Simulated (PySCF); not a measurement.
PySCF was given this input:
```python
from pyscf import gto, scf, mp

mol = gto.Mole()
mol.atom = '''
    Cl    2.098559   -0.244712   -1.479515
    Si    1.101280    0.216462    0.300908
    Cl    2.631995    1.524427    1.120742
    Cl    1.515493   -1.437916    1.512771
    Si   -1.101280   -0.216462   -0.300908
    Cl   -1.515493    1.437916   -1.512771
    Cl   -2.631995   -1.524427   -1.120742
    Cl   -2.098559    0.244712    1.479515
'''
mol.basis = 'pcseg-0'
mol.charge = -1
mol.spin = 1
mol.verbose = 4
mol.build()

mf = scf.UHF(mol)
mf.kernel()

pt = mp.MP2(mf, frozen=40)
pt.kernel()
print('E(MP2) = %.10f' % pt.e_tot)
mf.analyze()
```

**Question.** Estimate the number of basis functions that PySCF with MP2/pcseg-0 returns for this input.

**Answer.** 104

**Question.** Give the nuclear repulsion energy at the level MP2/pcseg-0.

**Answer.** 1176.1179 Eh

**Question.** Predict the SCF-reference HOMO energy from MP2/pcseg-0.

**Answer.** -4.80 eV

The HOMO energy belongs to the state on which the SCF converged, which isn't shown to be the lowest. The number of basis functions and the nuclear repulsion don't depend on the state.
